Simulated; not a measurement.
Start from `CC(C)N` and change one atom or group to get `CBC(C)N`.

PBE0-D4/def2-TZVP geometries, multiplicity 1. Each molecule was computed in one conformer, which needn't be the lowest.

```
                                      property  `CC(C)N`
           HOMO–LUMO gap (PBE/def2-TZVPP) / eV      5.53
         HOMO–LUMO gap (B3LYP/def2-TZVPP) / eV      7.24
size of the dipole moment (PBE/def2-TZVPP) / D      1.21
             HOMO energy (PBE/def2-TZVPP) / eV     -5.34
       HOMO–LUMO gap (ωB97M-V/def2-TZVPP) / eV     11.65
         LUMO energy (ωB97M-V/def2-TZVPP) / eV      2.40
```

Task: What does the change do to each property? (An estimate is asked.)

Result: Computed: 
```tsv
property	`CBC(C)N`	shift
HOMO–LUMO gap (PBE/def2-TZVPP) / eV	3.56	-1.97
HOMO–LUMO gap (B3LYP/def2-TZVPP) / eV	5.55	-1.69
size of the dipole moment (PBE/def2-TZVPP) / D	1.24	0.03
HOMO energy (PBE/def2-TZVPP) / eV	-5.29	0.05
HOMO–LUMO gap (ωB97M-V/def2-TZVPP) / eV	10.32	-1.33
LUMO energy (ωB97M-V/def2-TZVPP) / eV	1.18	-1.22
```

With PBE0 the HOMO rises by 0.09 eV and the LUMO falls by 1.72 eV, so the gap narrows by about 1.81 eV. PBE moves the HOMO by 0.05 eV and ωB97M-V by 0.11 eV. Dipoles are sizes alone; their direction can turn.

B3LYP here is the variant with VWN-RPA as its local correlation; programs differ in this.

Positive LUMOs are unbound, so they and the gaps depend on the basis.

Wall times of runs on species here (13 to 15 atoms): PBE0-D4/def2-TZVPP single point (2 runs), 2.2 to 3.4 s each; B97M-V/def2-TZVPP single point, 7.5 s; wB97M-V/def2-TZVPP single point (2 runs), 9 to 14 s each; PBE0-D4/def2-TZVP relaxation (2 runs), 14 to 53 s each; PBE0-D4/def2-TZVP vibrational analysis, 1.7 min. They ran on 4 threads of Arm Neoverse V1 or Arm Neoverse V2. The hosts were shared, and the program was a development build.
